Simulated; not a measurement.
B3LYP has the VWN-RPA correlation part, as in Gaussian. 

Cartesian coordinates (Å):
```xyz
65

Al    -0.0011    -0.2140     0.0024
Si    -1.4542    -1.4969     1.4536
Si    -1.2844     1.5037    -1.2850
Si     1.4525    -1.4917    -1.4504
Si     1.2915     1.5020     1.2884
Si    -2.7634    -2.8394     0.0315
Si    -2.5913    -0.0049    -2.5939
Si    -2.7656    -0.0444     2.7630
Si    -2.7318     2.7812     0.0572
Si     0.0313    -2.8377    -2.7579
Si    -0.0365    -2.8429     2.7641
Si     0.0558     2.7875    -2.7276
Si    -0.0576     2.7813     2.7282
Si     2.7584    -2.8397    -0.0293
Si     2.7629    -0.0423    -2.7636
Si     2.5942    -0.0102     2.5973
Si     2.7335     2.7821    -0.0567
Si    -4.0227    -1.4665    -1.4134
Si    -4.0696     1.4677     1.4971
Si    -1.4690    -4.1340    -1.4670
Si    -1.4094    -1.4667    -4.0241
Si    -1.4973     1.4672     4.0657
Si    -1.5080     4.1807     1.5058
Si     1.4613    -4.1359     1.4666
Si     1.4099    -1.4727     4.0253
Si     1.4951     1.4718    -4.0646
Si     1.5112     4.1828    -1.5064
Si     4.0247    -1.4703     1.4132
Si     4.0700     1.4685    -1.4983
H     -3.6940    -3.7637     0.7836
H     -3.4413     0.9178    -3.4471
H     -3.6963    -0.7887     3.6942
H     -3.6172     3.6141    -0.8433
H      0.7896    -3.7589    -3.6868
H     -0.7866    -3.7687     3.6950
H     -0.8377     3.6236    -3.6169
H      0.8337     3.6191     3.6178
H      3.6868    -3.7637    -0.7848
H      3.6868    -0.7900    -3.6990
H      3.4465     0.9112     3.4505
H      3.6225     3.6179     0.8371
H     -4.6431    -2.3471    -2.4734
H     -5.1359    -0.7366    -0.7144
H     -5.1950     0.8045     0.7522
H     -4.6839     2.4352     2.4828
H     -2.4461    -4.7403    -2.4485
H     -0.7707    -5.2700    -0.7699
H     -2.4688    -2.3485    -4.6439
H     -0.7083    -0.7402    -5.1380
H     -2.4825     2.4315     4.6860
H     -0.7488     0.8010     5.1869
H     -2.4734     4.8248     2.4713
H     -0.7749     5.2692     0.7702
H      0.7619    -5.2671     0.7631
H      2.4416    -4.7477     2.4416
H      0.7127    -0.7421     5.1391
H      2.4719    -2.3522     4.6443
H      0.7519     0.8095    -5.1918
H      2.4844     2.4359    -4.6784
H      0.7822     5.2747    -0.7714
H      2.4786     4.8238    -2.4721
H      4.6451    -2.3514     2.4730
H      5.1373    -0.7413     0.7127
H      5.1970     0.8044    -0.7560
H      4.6842     2.4336    -2.4865
```
Charge 0, spin multiplicity 2.

Question: Estimate the highest occupied spin orbital, dipole moment and total energy that B3LYP-D3(BJ)/def2-SVP // PBE-D3(BJ)/def2-SVP run with an electronic-structure code returns for this input.

Answer: 
highest occupied spin orbital: -6.44 eV
dipole moment: 0.96 D
total energy: -8368.4006 Ha
